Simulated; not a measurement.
`B[SiH2][SiH2][SiH2]Cl` → `B[SiH2][SiH3]` + `[SiH]Cl` at 400 K and 1 bar (silylene formation by 1,1-elimination).

Gas-phase electronic energies from the program, PBE0-D4/def2-TZVP geometries. CBS: MP2 limit from def2 TZ/QZ plus the TZ coupled-cluster correction, frozen cores. This one scheme is used for every species. One conformer a species, not always the lowest. Close contacts that the SMILES don't draw, and that count in the energies: Cl···B 2.10 Å in `B[SiH2][SiH2][SiH2]Cl`.

```csv
species,CCSD(T)/CBS energy (Eh),H − E (kJ/mol),S (J/(mol·K))
`B[SiH2][SiH2][SiH2]Cl`,-1356.63227,239.5,439.1
`B[SiH2][SiH3]`,-607.10947,193.1,367.0
`[SiH]Cl`,-749.43948,35.1,263.9
```

H − E and S are ideal-gas, rigid-rotor, harmonic terms from PBE0-D4/def2-TZVP, for one conformer and one mirror image of each species. 1 Eh = 2625.50 kJ/mol, R = 8.31446 J/(mol·K).

Question: By hand: ΔE, ΔH, ΔS and ΔG.

Answer: ΔE = (-607.10947) + (-749.43948) − (-1356.63227) = 0.08332 Eh = 218.8 kJ/mol. Δ(H − E) = 193.1 + 35.1 − 239.5 = -11.3, so ΔH = 207.5 kJ/mol. ΔS = 367.0 + 263.9 − 439.1 = 191.8 J/(mol·K). ΔG = 207.5 − 400 × (191.8)/1000 = 130.8 kJ/mol.

Question: By hand: the equilibrium constant, and the temperature at which ΔG would vanish if ΔH and ΔS stayed fixed.

Answer: log₁₀ K = −ΔG/(RT ln 10) = -17.1. ΔG = 0 at ΔH/ΔS = 1082 K.

The number of gas molecules changes by +1, which sets the sign of ΔS. A doubt of 5 kJ/mol in ΔE shifts log₁₀ K by 0.7 here. Other conformers and mirror images would add mixing entropy, several J/(mol·K) or more a flexible species. Modes under 60 cm⁻¹, often nearly free rotors, make the harmonic entropy too high. These are equilibria of isolated gas molecules and say nothing of rates. Largest T1 diagnostic: 0.014 (customary marks: 0.02 for closed shells, 0.045 for open ones).

Wall times of runs on species here (3 to 13 atoms): PBE0-D4/def2-TZVP relaxation (3 runs), 5.5 s to 1.7 min each; PBE0-D4/def2-TZVP vibrational analysis (3 runs), 11 s to 4.8 min each. They ran on 2 to 4 threads of Arm Neoverse V1 or Intel Xeon Platinum 8259CL (where recorded). Some hosts were shared, and the program was a development build.
